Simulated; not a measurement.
Correlation energies from several functionals, in hartree. Species: As [Ar] 3d10 4s2 4p3; Hs+ [Rn] 5f14 6d5 7s2; Li [He] 2s1; Mo [Kr] 4d5 5s1; Rf3+ [Rn] 5f14 7s1. All-electron calculation, non-relativistic Kohn-Sham, PBE, spin-polarised, spherical densities, point nucleus. Program: a radial shooting solver on a logarithmic mesh with Libxc functionals. Every spin shell is full or empty, so the densities are truly spherical. Functionals are evaluated on that one density, not self-consistently.

functional,As,Hs+,Li,Mo,Rf3+
PW92,-2.9270,-11.620,-0.15072,-3.8153,-11.073
VWN5,-2.9411,-11.665,-0.15140,-3.8329,-11.116
PBE,-1.5581,-7.0232,-0.051003,-2.0813,-6.6661
PW91,-1.6918,-7.5089,-0.057132,-2.2553,-7.1318
AM05,-2.7020,-11.022,-0.13163,-3.5428,-10.497
revTPSS,-1.5859,-7.0665,-0.052254,-2.1056,-6.7051
r2SCAN,-1.5802,-7.0939,-0.046039,-2.1040,-6.7341
Tao-Mo,-1.4861,-6.8995,-0.034623,-1.9983,-6.5494

Run times: 5 timed runs behind this took 0.09 to 0.31 s of wall time each (median 0.17 s), on one thread (processor not recorded).
